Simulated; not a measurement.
`NC[NH][InH2]` + H₂ → `C[NH][InH2]` + NH₃ at 600 K and 1 bar (hydrogenolysis of a C–N bond).

Calculated with an electronic-structure code (gas phase, PBE0-D4/def2-TZVP geometries, no zero-point term in ΔE). CBS: MP2 limit from def2 TZ/QZ plus the TZ coupled-cluster correction, frozen cores. This one scheme is used for every species. Elements past krypton have def2 core potentials. For In outer-core shells are correlated without core-valence functions, which leaves a few kJ/mol of doubt a bond. One conformer a species, not always the lowest. Close contacts that the SMILES don't draw, and that count in the energies: In···N 2.43 Å in `NC[NH][InH2]`.

| species | CCSD(T)/CBS energy (Eh) | H − E (kJ/mol) | S (J/(mol·K)) |
| --- | --- | --- | --- |
| `NC[NH][InH2]` | -341.46339 | 279.0 | 418.0 |
| H₂ | -1.17544 | 43.9 | 150.8 |
| `C[NH][InH2]` | -286.14916 | 222.1 | 392.4 |
| NH₃ | -56.50880 | 112.4 | 219.5 |

H − E and S are ideal-gas, rigid-rotor, harmonic terms from PBE0-D4/def2-TZVP, for one conformer and one mirror image of each species. For small species the MP2-based limit differs from directly extrapolated CCSD(T) by up to some mEh (0.8 for H₂); such offsets cancel only in part. 1 Eh = 2625.50 kJ/mol, R = 8.31446 J/(mol·K).

Q: By hand: ΔE, ΔH, ΔS and ΔG.

A: ΔE = (-286.14916) + (-56.50880) − (-341.46339) − (-1.17544) = -0.01913 Eh = -50.2 kJ/mol. Δ(H − E) = 222.1 + 112.4 − 279.0 − 43.9 = 11.6, so ΔH = -38.6 kJ/mol. ΔS = 392.4 + 219.5 − 418.0 − 150.8 = 43.1 J/(mol·K). ΔG = -38.6 − 600 × (43.1)/1000 = -64.5 kJ/mol.

Q: By hand: the equilibrium constant, and the temperature at which ΔG would vanish if ΔH and ΔS stayed fixed.

A: log₁₀ K = −ΔG/(RT ln 10) = 5.6. ΔH and −TΔS have one sign here, so there is no such temperature.

TΔS isn't small against ΔH here. A doubt of 5 kJ/mol in ΔE shifts log₁₀ K by 0.4 here. Other conformers and mirror images would add mixing entropy, several J/(mol·K) or more a flexible species. These are equilibria of isolated gas molecules and say nothing of rates. Largest T1 diagnostic: 0.016 (customary marks: 0.02 for closed shells, 0.045 for open ones).

Wall-clock times of runs on species here (2 to 11 atoms): PBE0-D4/def2-TZVP relaxation (4 runs), 0.15 to 37 s each; PBE0-D4/def2-TZVP vibrational analysis (4 runs), 0.15 s to 2.2 min each. They ran on 2 to 4 threads of AMD EPYC 7R13 or Intel Xeon 6975P-C (where recorded). Some hosts were shared with other jobs. The program was a development build.
